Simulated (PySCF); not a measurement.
Molecules (atom-mapped SMILES):
1. `[CH3:1][Si@H:2]([CH2:3][F:4])[SiH2:5][NH2:6]`
2. `[CH3:1][CH2:2][N:3]([SiH3:4])[SiH2:5][F:6]`
3. `[O:1]=[C:2]([CH2:3][O:4][SiH3:5])[SiH2:6][OH:7]`
4. `[CH3:1][S:2](=[O:3])(=[O:4])[C:5]1=[CH:6][CH2:7]1`
5. `[O:1]=[C:2]([CH2:3][O:4][SiH3:5])[O:6][SiH3:7]`
6. `[CH3:1][N:2]([SiH3:3])[Si@H:4]([CH3:5])[F:6]`
7. `[F:1][c:2]1[cH:3][cH:4][c:5]([F:6])[cH:7][cH:8]1`

Couplings at B3LYP/pcJ-1, PySCF 2.14, geometries GFN2-xTB, gas phase, one conformer each, non-relativistic. The small spin–dipole term is missing from some H,H and C,H values.

Order these C–H bonds by 1J(C,H), smallest first (hydrogens on one carbon that are equivalent are averaged).
A. molecule 3, H on C3
B. molecule 7, H on C3
C. molecule 2, H on C2
D. molecule 4, H on C7
E. molecule 1, H on C1

Results:

E (131 Hz, methyl carbon bonded to Si), C (141 Hz, sp3 CH2 bonded to N), A (151 Hz, sp3 CH2 bonded to O, α to a carbonyl), B (170 Hz, aromatic CH), D (177 Hz, three-membered-ring carbon).

One-bond C–H couplings grow with the s character of the carbon hybrid and with electronegative substituents on the carbon.

Cost: 7 timed runs behind this (B3LYP/pcJ-1 indirect spin-spin coupling; inputs of 12 to 16 atoms) took 36 s to 2.8 min of wall time each (median 1.7 min), on one thread of various Arm Neoverse and Intel Xeon processors (where recorded). Some hosts were shared with other jobs.
